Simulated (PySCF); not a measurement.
AsF₃H₃In, neutral, multiplicity 1. Atoms are numbered in the order given.

```xyz
8

In     0.0000     0.0000     0.8677
F      1.6843    -0.9725     1.1243
F     -1.6843    -0.9725     1.1243
F      0.0000     1.9449     1.1243
As     0.0000     0.0000    -1.9635
H      0.0000    -1.3237    -2.6928
H      1.1463     0.6618    -2.6928
H     -1.1463     0.6618    -2.6928
```

Geometry: B3LYP-D3(BJ)/def2-SVP. The structure was generated by enumeration; whether it is a known compound was not checked. The def2 effective core potentials stand for the cores of In; spin–orbit coupling is left out.

Method: PySCF with B3LYP/def2-TZVP.

ESP charges are fitted to the potential on shells at 1.4 to 2.0 van der Waals radii. Atomic charges (e):

```csv
atom,ESP fit,Löwdin
In1,1.30,0.23
F2,-0.51,-0.26
F3,-0.51,-0.26
F4,-0.51,-0.26
As5,-0.06,0.53
H6,0.10,0.01
H7,0.10,0.01
H8,0.10,0.01
```
